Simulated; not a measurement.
Reactions of C₂H₉InOSi (`[CH3][In]([CH3])[O][SiH3]`).

Gas-phase electronic energies from the program, PBE0-D4/def2-TZVP geometries. CCSD(T)/CBS adds triple-zeta CCSD(T) − MP2 to the extrapolated MP2 energy (def2 sets, frozen cores). This one scheme is used for every species. Double bonds are as drawn, so ΔE can hold a change between cis and trans. DFT in def2-TZVPP. def2 core potentials past Kr. For Ge, In, Sn outer-core shells are correlated without core-valence functions, which leaves a few kJ/mol of doubt a bond. Scalar relativity is left out up to krypton. One conformer a species, not always the lowest.

```json
{"reaction": "`[CH3][In]([CH3])[O][SiH3]` + `[F][GeH3]` → `[CH3][InH][CH3]` + `[F][GeH2][O][SiH3]`", "CCSD(T)/CBS(def2) (kJ/mol)": "26"}
{"reaction": "`[CH3][In]([CH3])[O][SiH3]` + H–F → `[CH3][In]([F])[O][SiH3]` + CH₄", "CCSD(T)/CBS(def2) (kJ/mol)": "-81"}
{"reaction": "`[CH3][In]([CH3])[O][SiH3]` + `[CH3][SnH]([OH])[OH]` → `C[O][SnH]([CH3])[OH]` + `[CH3][InH][O][SiH3]`", "CCSD(T)/CBS(def2) (kJ/mol)": "?"}
{"reaction": "`[CH3][In]([CH3])[O][SiH3]` + H₂ → `[CH3][InH][O][SiH3]` + CH₄", "CCSD(T)/CBS(def2) (kJ/mol)": "-34"}
{"reaction": "`[CH3][In]([CH3])[O][SiH3]` + H₂O → `[CH3][In]([CH3])[OH]` + `O[SiH3]`", "CCSD(T)/CBS(def2) (kJ/mol)": "?"}
{"reaction": "`[CH3][In]([CH3])[O][SiH3]` + `N/C=C/C=O` → `CN/C=C/C=O` + `[CH3][InH][O][SiH3]`", "CCSD(T)/CBS(def2) (kJ/mol)": "61"}
{"reaction": "`[CH3][In]([CH3])[O][SiH3]` + NH₃ → `[CH3][In]([CH3])[NH2]` + `O[SiH3]`", "CCSD(T)/CBS(def2) (kJ/mol)": "56"}
```

**Question.** Fill in the missing values. (An estimate is asked.)

**Answer.** The calculation gave: `[CH3][In]([CH3])[O][SiH3]` + `[CH3][SnH]([OH])[OH]` → `C[O][SnH]([CH3])[OH]` + `[CH3][InH][O][SiH3]`: +97.2 kJ/mol; `[CH3][In]([CH3])[O][SiH3]` + H₂O → `[CH3][In]([CH3])[OH]` + `O[SiH3]`: +31.0 kJ/mol.

Largest T1 diagnostic: 0.016, for `N/C=C/C=O`.

Wall times of runs on species here (2 to 14 atoms): PBE0-D4/def2-TZVPP single point (18 runs), 0.05 to 47 s each on 2 to 4 threads, plus one NVIDIA H100 GPU for 2 of the runs; PBE0-D4/def2-TZVP vibrational analysis (17 runs), 0.15 s to 3.6 min each on 2 to 4 threads, plus one NVIDIA H100 GPU for 3 of the runs. They ran on various AMD EPYC and Arm Neoverse processors (where recorded). Some hosts and some GPUs were shared with other jobs. The program was a development build.
